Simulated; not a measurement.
`[SiH3]NBS` + `O[SiH](F)C[SiH3]` → `[SiH3]BN[SiH3]` + `O[SiH](F)CS`  (redistribution)

Program: an electronic-structure code. Geometries: PBE0-D4/def2-TZVP. ΔE: electronic, gas phase. CCSD(T)/CBS is the MP2 limit (def2-TZVPP, def2-QZVPP) plus CCSD(T) − MP2 in def2-TZVPP, frozen cores. DFT in def2-TZVPP. B3LYP here is the variant with VWN-RPA as its local correlation; programs differ in this. Each species was taken in one conformer, which may not be the lowest.

| level | ΔE (kJ/mol) | difference from CCSD(T)/CBS |
| --- | --- | --- |
| PBE-D4 | 143.8 | -10.5 |
| r2SCAN-D4 | 157.0 | 2.7 |
| PBE0-D4 | 150.3 | -4.0 |
| B3LYP-D4 | 149.6 | -4.7 |
| ωB97X-V | 151.7 | -2.6 |
| ωB97M-V | 155.8 | 1.5 |
| B2PLYP | 157.9 | 3.6 |
| PBE | 146.4 | -7.9 |
| r2SCAN | 157.5 | 3.2 |
| PBE0 | 152.5 | -1.8 |
| B3LYP | 153.8 | -0.5 |
| HF/def2-TZVPP | 164.6 | 10.3 |
| MP2/def2-TZVPP | 165.4 | 11.1 |
| SCS-MP2/def2-TZVPP | 160.8 | 6.5 |
| CCSD/def2-TZVPP | 156.6 | 2.3 |
| CCSD(T)/def2-TZVPP | 155.3 | 1.0 |
| HF/def2-QZVPP | 164.6 | 10.3 |
| MP2/def2-QZVPP | 164.8 | 10.5 |
| SCS-MP2/def2-QZVPP | 160.4 | 6.1 |
| HF/CBS(def2) | 164.6 | 10.3 |
| MP2/CBS(def2) | 164.3 | 10.0 |
| CCSD/CBS(def2) | 155.6 | 1.3 |
| CCSD(T)/CBS | 154.3 | 0 |

Largest T1 diagnostic among the species: 0.014.

The D4 term adds −4.2 kJ/mol with B3LYP and −2.2 kJ/mol with PBE0; it sums over pairs of atoms, weighted by their polarisabilities, and B3LYP, whose exchange is more repulsive, gets the larger term. From PBE to PBE0 (25 % exact exchange), in def2-TZVPP and without D4, ΔE moves by +6.2 kJ/mol.

CCSD(T)/CBS has its own doubt, a few kJ/mol and more with outer-core shells, so smaller differences from it don't rank the levels.

Wall-clock times of runs on species here (10 to 12 atoms): PBE-D4/def2-TZVPP single point (4 runs), 1.9 to 4.1 s each on 2 to 4 threads; r2SCAN-D4/def2-TZVPP single point (4 runs), 3.8 to 7.5 s each on 2 to 4 threads; MP2/def2-QZVPP single point (4 runs), 15 to 50 s each on 2 to 4 threads; PBE0-D4/def2-TZVP vibrational analysis, 2.9 min on 2 threads. They ran on Arm Neoverse V1 or Arm Neoverse V2. The hosts were shared, so the times are rough. The program was a development build.
